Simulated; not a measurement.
`C=CCN[SiH3]` + `FC(F)(F)S` → `C=CCSC(F)(F)F` + `N[SiH3]`  (substitution at a C–N bond)

Computed with an electronic-structure code on PBE0-D4/def2-TZVP structures; ΔE is electronic, products minus reactants. CBS: MP2 limit from def2 TZ/QZ plus the TZ coupled-cluster correction, frozen cores. This one scheme is used for every species. Functionals use def2-TZVPP. B3LYP here is the variant with VWN-RPA as its local correlation; programs differ in this. One conformer a species, not always the lowest.

```tsv
level	ΔE (kJ/mol)	difference from CCSD(T)/CBS
r2SCAN-D4	-38.5	-0.9
PBE0-D4	-35.0	2.6
B3LYP-D4	-34.1	3.5
ωB97X-V	-34.5	3.1
B2PLYP	-34.0	3.6
PBE	-34.1	3.5
r2SCAN	-37.9	-0.3
PBE0	-33.2	4.4
B3LYP	-31.1	6.5
HF/def2-TZVPP	-25.5	12.1
SCS-MP2/def2-TZVPP	-34.9	2.7
CCSD/def2-TZVPP	-31.3	6.3
MP2/def2-QZVPP	-40.9	-3.3
SCS-MP2/def2-QZVPP	-37.0	0.6
HF/CBS(def2)	-25.4	12.2
MP2/CBS(def2)	-42.7	-5.1
CCSD(T)/CBS	-37.6	0
```

Largest T1 diagnostic among the species: 0.012.

In def2-TZVPP, CCSD(T) changes the Hartree–Fock value by −8.1 kJ/mol (the triples alone add −2.3 kJ/mol) and MP2 changes it by −13.2 kJ/mol.

CCSD(T)/CBS has its own doubt, a few kJ/mol and more with outer-core shells, so smaller differences from it don't rank the levels.

Wall times of runs on species here: PBE0-D4/def2-TZVP vibrational analysis (3 runs), 15 s to 4.2 min each. They ran on 2 to 4 threads of Arm Neoverse V2 (where recorded). Some shared hosts; development build.
